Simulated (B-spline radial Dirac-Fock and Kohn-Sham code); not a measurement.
**The L3-M23M23 Auger spectrum of Fm⁴⁶⁺**

System: the Fm⁴⁶⁺ ion, configuration [Kr] 4d10 4f8.

Method: Dirac-Fock (average of configuration) total-energy differences with a finite nucleus, the Breit interaction including its frequency dependence, and self-energy and vacuum-polarisation corrections. Computed with a radial atomic solver. The two-hole levels come from diagonalising the Coulomb interaction among the jj configurations; intensities are independent-particle Coulomb rates. Kinetic energies are from the vacuum level. The model has no electron correlation. Open outer shells are spectators and are not coupled to the holes.

```csv
kinetic energy (eV),J,leading jj holes (weight),leading LS term (weight),intensity (%)
5208.1,0,M2M2 (1.00),³P0 (0.66),0.0
6611.0,2,M2M3 (1.00),¹D2 (0.67),33.9
6624.5,1,M2M3 (1.00),³P1 (1.00),14.8
7984.3,0,M3M3 (1.00),¹S0 (0.66),12.2
8011.8,2,M3M3 (1.00),³P2 (0.67),39.1
```

The strongest line, by its leading LS label ³P2, lies at 8011.8 eV. The mean weight of the leading component is 1.00 in jj and 0.73 in LS coupling, so jj labels describe these levels better.
